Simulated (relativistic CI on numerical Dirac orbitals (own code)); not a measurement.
Sensitivity of the levels of Ds⁸³⁺ to α and to the nuclear radius

These numbers are calculated, not measured: Dirac-Coulomb-Breit CI, KLI orbitals optimised for each configuration, derivatives by finite differences, unscaled Slater integrals, QED left out (own radial code, finite nucleus).

Configurations in the expansion (outside the closed core [Ne]): 3s2.3p6.3d9, 3s2.3p5.3d10, 3s.3p6.3d10, 3s2.3p6.3d8.4s, 3s2.3p6.3d8.4p, 3s2.3p6.3d8.4d, 3s2.3p4.3d10.4s, 3s2.3p5.3d9.4s. Levels of other configurations are missing.

With x = (α/α₀)² − 1 an excitation energy changes as ω = ω₀ + qx; K = 2q/ω₀ is the relative enhancement. Terms are leading LS components, so labels can repeat. The field-shift factor is F = δν/δ⟨r²⟩ for the transition from the lowest level.

Lowest level 3s2.3p6.3d9 2D_5/2.

| Level | ω₀ (cm⁻¹) | q (cm⁻¹) | K | F (GHz/fm²) |
| --- | --- | --- | --- | --- |
| 3s2.3p6.3d9 2D_3/2 | 3528973 | 3.688e+06 | 2.09 | 875 |
| 3s2.3p5.3d10 2P°_3/2 | 8912949 | 4.264e+06 | 0.957 | 1680 |
| 3s2.3p5.3d10 2P°_1/2 | 28860632 | 3.893e+07 | 2.7 | -54400 |
| 3s2.3p6.3d8.4s 4F_9/2 | 31383967 | -1.534e+07 | -0.978 | 102000 |
| 3s2.3p6.3d8.4s 2F_7/2 | 31433116 | -1.531e+07 | -0.974 | 102000 |
| 3s2.3p6.3d8.4s 2D_5/2 | 31526408 | -1.531e+07 | -0.972 | 102000 |
| 3s2.3p6.3d8.4s 2D_3/2 | 31552916 | -1.53e+07 | -0.97 | 102000 |
| 3s2.3p6.3d8.4s 2S_1/2 | 31830795 | -1.509e+07 | -0.948 | 101000 |
| 3s.3p6.3d10 2S_1/2 | 32722140 | 3.95e+07 | 2.41 | -271000 |
| 3s2.3p6.3d8.4p 4D°_7/2 | 33009739 | -1.497e+07 | -0.907 | 24200 |
| 3s2.3p6.3d8.4p 2G°_9/2 | 33027386 | -1.497e+07 | -0.907 | 24100 |
| 3s2.3p6.3d8.4p 2P°_3/2 | 33149196 | -1.495e+07 | -0.902 | 24200 |
| 3s2.3p6.3d8.4p 2F°_5/2 | 33158923 | -1.495e+07 | -0.902 | 24100 |
| 3s2.3p6.3d8.4p 2P°_1/2 | 33461624 | -1.491e+07 | -0.891 | 24100 |
| 3s2.3p6.3d8.4s 4F_7/2 | 34915413 | -1.162e+07 | -0.666 | 103000 |
| 3s2.3p6.3d8.4s 4F_5/2 | 34932121 | -1.161e+07 | -0.665 | 103000 |
| 3s2.3p6.3d8.4s 4P_5/2 | 35051283 | -1.161e+07 | -0.662 | 103000 |
| 3s2.3p6.3d8.4s 4P_3/2 | 35066503 | -1.16e+07 | -0.662 | 103000 |
| 3s2.3p6.3d8.4s 2G_9/2 | 35095011 | -1.165e+07 | -0.664 | 103000 |
| 3s2.3p6.3d8.4s 2G_7/2 | 35112239 | -1.163e+07 | -0.662 | 103000 |
| 3s2.3p6.3d8.4s 4P_3/2 | 35136130 | -1.158e+07 | -0.659 | 103000 |
| 3s2.3p6.3d8.4s 2P_1/2 | 35167780 | -1.156e+07 | -0.658 | 103000 |
| 3s2.3p6.3d8.4p 4G°_7/2 | 36536043 | -1.126e+07 | -0.617 | 25000 |

At this charge energies of transitions that change n are usually good to better than 1 %, and those within a shell (Δn = 0) to a few per cent.
